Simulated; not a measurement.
Born–Oppenheimer molecular dynamics of C2H8FGa (12 atoms, charge 0, multiplicity 1). It starts at the highest image of a converged band, a first-order saddle point between two minima.

These are results of RKS PBE/def2-mTZVP, not measurements.

* ensemble: NVE (velocity Verlet)
* time step: 0.5 fs
* steps asked: 200
* starting velocities drawn for: 100 K
* seed: 11981

First frame:

```xyz
12
Properties=species:S:1:pos:R:3
Ga 0.071 0.077 0.108
H 0.814 1.089 1.401
C 0.316 0.961 -1.637
C -1.263 -1.144 0.895
H 1.560 0.353 1.266
F 1.975 -0.614 0.736
H -0.233 1.914 -1.668
H 1.381 1.176 -1.800
H -0.048 0.332 -2.461
H -2.134 -0.583 1.265
H -0.821 -1.688 1.740
H -1.619 -1.873 0.154
```

(1) What does the run give?

(2) What happens to the structure?

(3) How do temperature and energy run in time?

Results:

(1) The run went to its last step.

| Quantity | Value |
| --- | --- |
| steps done | 200 |
| time covered | 100 fs |
| mean temperature over the second half | 655 K |
| spread of the potential energy over the second half | 9.8 meV per atom |
| mean potential energy of the second half above the start | -59.8 meV per atom |

The conserved energy stayed within 0.061 meV per atom of its start (net change 0.016 meV per atom), so the integration is sound. The system heated up, since it started high on the potential surface and ran downhill. A run of 0.1 ps of so small a system gives no equilibrium averages. The orbitals stay closed-shell, which can raise the energy where a bond breaks towards radicals; this wasn't checked here.

(2) The step under study would form Ga1–F6, H2–H5 and break Ga1–H2, H5–F6. These pairs go: Ga1–F6 2.12 → 1.76 Å, H2–H5 1.06 → 0.74 Å, Ga1–H2 1.80 → 6.60 Å, H5–F6 1.18 → 6.84 Å. In the last frame they stand as after the step (other bonds may differ from the relaxed reactants and products). Also parted: Ga1–H5 1.91 → 6.63 Å. It ends as C2H6FGa + H2. Pairs count as bonded within 1.25 times the sum of covalent radii (0.12 Å more for H–H). The details hang on the random start.

(3) 
```json
{"time (fs)": "0.0", "T (K)": "100", "potential energy less start (eV)": "0.000", "conserved less start (meV/atom)": "0.00"}
{"time (fs)": "5.0", "T (K)": "68", "potential energy less start (eV)": "0.042", "conserved less start (meV/atom)": "0.01"}
{"time (fs)": "10.0", "T (K)": "66", "potential energy less start (eV)": "0.044", "conserved less start (meV/atom)": "0.02"}
{"time (fs)": "15.0", "T (K)": "78", "potential energy less start (eV)": "0.028", "conserved less start (meV/atom)": "0.03"}
{"time (fs)": "20.0", "T (K)": "121", "potential energy less start (eV)": "-0.027", "conserved less start (meV/atom)": "0.04"}
{"time (fs)": "25.0", "T (K)": "245", "potential energy less start (eV)": "-0.187", "conserved less start (meV/atom)": "0.04"}
{"time (fs)": "30.0", "T (K)": "412", "potential energy less start (eV)": "-0.403", "conserved less start (meV/atom)": "0.04"}
{"time (fs)": "35.0", "T (K)": "566", "potential energy less start (eV)": "-0.602", "conserved less start (meV/atom)": "0.05"}
{"time (fs)": "40.0", "T (K)": "642", "potential energy less start (eV)": "-0.700", "conserved less start (meV/atom)": "0.03"}
{"time (fs)": "45.0", "T (K)": "595", "potential energy less start (eV)": "-0.640", "conserved less start (meV/atom)": "0.00"}
{"time (fs)": "50.0", "T (K)": "478", "potential energy less start (eV)": "-0.488", "conserved less start (meV/atom)": "0.04"}
{"time (fs)": "55.0", "T (K)": "529", "potential energy less start (eV)": "-0.554", "conserved less start (meV/atom)": "0.03"}
{"time (fs)": "60.0", "T (K)": "683", "potential energy less start (eV)": "-0.754", "conserved less start (meV/atom)": "-0.01"}
{"time (fs)": "65.0", "T (K)": "730", "potential energy less start (eV)": "-0.815", "conserved less start (meV/atom)": "0.00"}
{"time (fs)": "70.0", "T (K)": "686", "potential energy less start (eV)": "-0.757", "conserved less start (meV/atom)": "0.02"}
{"time (fs)": "75.0", "T (K)": "617", "potential energy less start (eV)": "-0.669", "conserved less start (meV/atom)": "0.02"}
{"time (fs)": "80.0", "T (K)": "593", "potential energy less start (eV)": "-0.638", "conserved less start (meV/atom)": "0.01"}
{"time (fs)": "85.0", "T (K)": "614", "potential energy less start (eV)": "-0.664", "conserved less start (meV/atom)": "0.03"}
{"time (fs)": "90.0", "T (K)": "696", "potential energy less start (eV)": "-0.770", "conserved less start (meV/atom)": "0.04"}
{"time (fs)": "95.0", "T (K)": "795", "potential energy less start (eV)": "-0.899", "conserved less start (meV/atom)": "0.01"}
{"time (fs)": "100.0", "T (K)": "780", "potential energy less start (eV)": "-0.879", "conserved less start (meV/atom)": "0.02"}
```

Run time: 7.9 min on 2 threads of Arm Neoverse V1 (shared host), peak memory 0.16 GiB.
